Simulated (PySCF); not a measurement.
C₃F₅, charge +1, singlet, geometry from GFN2-xTB (a state made from the parent by changing its charge); B97M-V/STO-3G in PySCF.

The PySCF input:
```python
from pyscf import gto, scf, dft

mol = gto.M(
    atom='''
F     2.238536    1.138050   -0.659041
C     1.522294    0.629369    0.201763
C     0.522008    0.068977    0.729416
F     0.173551   -0.344311    1.893734
C    -0.799474   -0.277676   -0.343609
F    -1.784029    0.373745    0.175300
F    -0.529349    0.109709   -1.547454
F    -0.928594   -1.557640   -0.254252
''',
    basis='sto-3g',
    charge=1,
    spin=0,
    verbose=4,
)

mf = dft.RKS(mol)
mf.xc = 'b97m_v'
mf.grids.atom_grid = (99, 590)
mf.grids.prune = None
mf.kernel()
```

The log (banner, timings and long lists left out):

```
PySCF version 2.14.0

[INPUT] verbose = 4
[INPUT] num. atoms = 8
[INPUT] num. electrons = 62
[INPUT] charge = 1
[INPUT] spin (= nelec alpha-beta = 2S) = 0
[INPUT] symmetry False subgroup None
[INPUT] Mole.unit = angstrom
[INPUT] Symbol           X                Y                Z      unit          X                Y                Z       unit  Magmom
[INPUT]  1 F      2.238536000000   1.138050000000  -0.659041000000 AA    4.230219959979   2.150602816061  -1.245406994859 Bohr   0.0
[INPUT]  2 C      1.522294000000   0.629369000000   0.201763000000 AA    2.876718741069   1.189335041291   0.381276812071 Bohr   0.0
[INPUT]  3 C      0.522008000000   0.068977000000   0.729416000000 AA    0.986452154832   0.130347638894   1.378396470876 Bohr   0.0
[INPUT]  4 F      0.173551000000  -0.344311000000   1.893734000000 AA    0.327963858644  -0.650653491675   3.578638612777 Bohr   0.0
[INPUT]  5 C     -0.799474000000  -0.277676000000  -0.343609000000 AA   -1.510786903711  -0.524731591365  -0.649326903936 Bohr   0.0
[INPUT]  6 F     -1.784029000000   0.373745000000   0.175300000000 AA   -3.371326208282   0.706275690426   0.331268989636 Bohr   0.0
[INPUT]  7 F     -0.529349000000   0.109709000000  -1.547454000000 AA   -1.000324634312   0.207319963400  -2.924264250363 Bohr   0.0
[INPUT]  8 F     -0.928594000000  -1.557640000000  -0.254252000000 AA   -1.754788340914  -2.943513000668  -0.480466646623 Bohr   0.0

nuclear repulsion = 402.207020445421
number of shells = 24
number of NR pGTOs = 120
number of NR cGTOs = 40
basis = sto-3g
ecp = {}

******** <class 'pyscf.dft.rks.RKS'> ********
method = RKS
initial guess = minao
damping factor = 0
level_shift factor = 0
DIIS = <class 'pyscf.scf.diis.CDIIS'>
diis_start_cycle = 1
diis_space = 8
diis_damp = 0
SCF conv_tol = 1e-09
SCF conv_tol_grad = None
SCF max_cycles = 50
direct_scf = True
direct_scf_tol = 1e-13
XC library pyscf.dft.libxc version 7.1.2
    S. Lehtola, C. Steigemann, M. J. T. Oliveira, and M. A. L. Marques,  SoftwareX 7, 1–5 (2018)
XC functionals = b97m_v
    N. Mardirossian and M. Head-Gordon,  J. Chem. Phys. 142, 074111 (2015)
radial grids:
    Treutler-Ahlrichs [JCP 102, 346 (1995); DOI:10.1063/1.469408] (M4) radial grids

becke partition: Becke, JCP 88, 2547 (1988); DOI:10.1063/1.454033
pruning grids: None
grids dens level: 3
symmetrized grids: False
atomic radii adjust function: <function treutler_atomic_radii_adjust>
User specified grid scheme (99, 590)
** Following is NLC and NLC Grids **
NLC functional = b97m_v
radial grids:
    Treutler-Ahlrichs [JCP 102, 346 (1995); DOI:10.1063/1.469408] (M4) radial grids

becke partition: Becke, JCP 88, 2547 (1988); DOI:10.1063/1.454033
pruning grids: <function nwchem_prune>
grids dens level: 3
symmetrized grids: False
atomic radii adjust function: <function treutler_atomic_radii_adjust>
small_rho_cutoff = 0
Set gradient conv threshold to 3.16228e-05
Initial guess from minao.
tot grids = 467280
tot grids = 113664
init E= -606.45181173747
  HOMO = -0.300721768189165  LUMO = -0.168137879137655  gap/eV = 3.60779
cycle= 1 E= -604.24527551869  delta_E= 2.21  |g|= 0.909  |ddm|= 4.29
  HOMO = -0.384067434674095  LUMO = -0.343980172965454  gap/eV = 1.09083
cycle= 2 E= -602.352313344784  delta_E= 1.89  |g|= 2.77  |ddm|= 4.22
  HOMO = -0.426977488167077  LUMO = -0.309195874129822  gap/eV = 3.20500
cycle= 3 E= -604.323596172668  delta_E= -1.97  |g|= 0.808  |ddm|=  3.6
  HOMO = -0.425101336018892  LUMO = -0.331201128926453  gap/eV = 2.55515
cycle= 4 E= -604.441107746851  delta_E= -0.118  |g|= 0.478  |ddm|= 1.65
  HOMO = -0.407222072989838  LUMO = -0.318919422255483  gap/eV = 2.40284
cycle= 5 E= -604.528046031468  delta_E= -0.0869  |g|= 0.107  |ddm|= 0.913
  HOMO = -0.420043799080542  LUMO = -0.324699348599054  gap/eV = 2.59445
cycle= 6 E= -604.531698694584  delta_E= -0.00365  |g|= 0.0521  |ddm|= 0.244
  HOMO = -0.419693137528868  LUMO = -0.323361056896725  gap/eV = 2.62133
cycle= 7 E= -604.532547807212  delta_E= -0.000849  |g|= 0.0148  |ddm|= 0.061
  HOMO = -0.418355812823006  LUMO = -0.322709662140634  gap/eV = 2.60266
cycle= 8 E= -604.532644193088  delta_E= -9.64e-05  |g|= 0.0015  |ddm|= 0.0312
  HOMO = -0.4186068591437  LUMO = -0.322779544290299  gap/eV = 2.60759
cycle= 9 E= -604.532645485934  delta_E= -1.29e-06  |g|= 0.000322  |ddm|= 0.00437
  HOMO = -0.418614324441756  LUMO = -0.32278556137749  gap/eV = 2.60763
cycle= 10 E= -604.532645517419  delta_E= -3.15e-08  |g|= 0.00015  |ddm|= 0.000599
  HOMO = -0.418600357583224  LUMO = -0.322776814286421  gap/eV = 2.60749
cycle= 11 E= -604.532645528621  delta_E= -1.12e-08  |g|= 1.31e-05  |ddm|= 0.00037
  HOMO = -0.418601418445978  LUMO = -0.322776858021863  gap/eV = 2.60752
cycle= 12 E= -604.532645528724  delta_E= -1.03e-10  |g|= 9.69e-07  |ddm|= 3.26e-05
  HOMO = -0.418601738469789  LUMO = -0.322777063438926  gap/eV = 2.60752
Extra cycle  E= -604.532645528722  delta_E= 2.5e-12  |g|= 2.25e-06  |ddm|= 6.09e-06
converged SCF energy = -604.532645528722
```
